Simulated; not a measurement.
Reactions of CH8BNOSi (`CB(N)[SiH2]O`).

Gas-phase electronic energies from the program, PBE0-D4/def2-TZVP geometries. CBS: MP2 limit from def2 TZ/QZ plus the TZ coupled-cluster correction, frozen cores. This one scheme is used for every species. DFT in def2-TZVPP. For Ga, Ge outer-core shells are correlated without core-valence functions, which leaves a few kJ/mol of doubt a bond. Scalar relativity is left out up to krypton. Each species was taken in one conformer, which may not be the lowest.

```tsv
reaction	MP2/CBS(def2) (kJ/mol)	ωB97M-V (kJ/mol)
`CB(N)[SiH2]O` + `[SiH3]CS` → `O[SiH2]SC[SiH3]` + `CBN`	-100	-93
`CB(N)[SiH2]O` + `CO[SiH](O)O` → `CO[SiH](O)O[SiH2]O` + `CBN`	-167	-164
`CB(N)[SiH2]O` + `N[SiH](O)F` → `O[SiH2]N[SiH](O)F` + `CBN`	-109	-105
`CB(N)[SiH2]O` + `NC([SiH3])S` → `CNC([SiH3])S` + `NB[SiH2]O`	73	72
`CB(N)[SiH2]O` + `O[CH2][GaH2]` → `CO[CH2][GaH2]` + `NB[SiH2]O`	84	78
`CB(N)[SiH2]O` + CH₃SH → `CS[SiH2]O` + `CBN`	-107	-100
`CB(N)[SiH2]O` + `[SiH3][SiH2]S` → `O[SiH2]S[SiH2][SiH3]` + `CBN`	-114	-106
`CB(N)[SiH2]O` + `CC([SiH3])=S` → `CB(N)[SiH2][SiH3]` + `CC(O)=S`	71	52
`CB(N)[SiH2]O` + H₂O → `CB(N)O` + `O[SiH3]`	-139	-143
`CB(N)[SiH2]O` + `[OH][GeH3]` → `O[SiH2][O][GeH3]` + `CBN`	-164	-159
```

(1) Give the CCSD(T)/CBS values in the same order. (Best estimate.)

Largest T1 diagnostic: 0.017, for `CC(O)=S`.

Results:

(1) Computed: -91, -162, -103, 71, 79, -98, -104, 62, -135, -158 kJ/mol.

Wall times of runs on species here (3 to 15 atoms): PBE0-D4/def2-TZVPP single point (25 runs), 0.2 to 14 s each on 2 to 4 threads, plus one NVIDIA H100 GPU for 2 of the runs; PBE0-D4/def2-TZVP vibrational analysis (17 runs), 0.8 s to 3.8 min each on 2 to 4 threads. They ran on various AMD EPYC, Arm Neoverse and Intel Xeon processors (where recorded). Some hosts and some GPUs were shared, and the program was a development build.
